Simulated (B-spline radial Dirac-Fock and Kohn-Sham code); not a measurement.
## Run log: Ra

ΔSCF core binding energies without Breit or QED terms, calculated with an atomic code on a B-spline grid. Keys: rel is the Hamiltonian (dirac, or spin-free x2c and nr, where L3 and M5 stand for the whole 2p and 3d shells), method is hf or an exchange,correlation pair (spin-unpolarised, also for the hole states), nuc the nuclear model, radius_factor scales its radius, rmax is the box in bohr, h the logarithmic mesh step, order the B-spline order, points the quadrature points per cell, c_factor scales the speed of light, and damp, ndamp, maxit and tol steer the iteration. The run stops when the commutator error falls below 10·tol·max(1, Z/10), or the numerical noise floor, and the energy has settled to about 1e-8 Ha; the virial ratio is −V/T.

Input (task.json):

```json
{"items": [{"Z": 88, "q": 0, "cfg": [[1, 0, 2], [2, 0, 2], [2, 1, 6], [3, 0, 2], [3, 1, 6], [3, 2, 10], [4, 0, 2], [4, 1, 6], [4, 2, 10], [4, 3, 14], [5, 0, 2], [5, 1, 6], [5, 2, 10], [6, 0, 2], [6, 1, 6], [7, 0, 2]], "A": 226, "rrms": 5.7211, "do": "settings", "holes": ["K", "L3", "M5"],
  "settings": [{"rel": "dirac", "method": "hf", "nuc": "fermi", "radius_factor": 1.0, "rmax": 45.0, "h": 0.18, "order": 8, "points": 10, "c_factor": 1.0, "maxit": 60, "damp": 0.5, "ndamp": 3, "tol": 1e-08}]}]}
```

Command: `python xray2_run.py task.json out`

Ground-state iterations:

```
iter   energy (Ha)        error
   1   -25026.53686500  1.82e+00
   2   -25027.76983952  9.63e-02
   3   -25027.89781464  3.12e-02
   4   -25027.90432470  1.36e-02
   5   -25027.90542006  2.30e-03
   6   -25027.90551554  6.41e-04
   7   -25027.90552743  1.22e-04
   8   -25027.90552934  4.11e-05
   9   -25027.90552960  6.59e-06
  10   -25027.90552960  1.29e-06
  11   -25027.90552960  2.31e-07
```

The ground state converged in 11 iterations, with total energy -25027.90553 Ha, virial ratio 1.83614 and highest orbital energy -4.52 eV. ΔSCF binding energies: K (1s) 104546.6 eV, L3 (2p3/2) 15502.0 eV, M5 (3d5/2) 3119.9 eV.
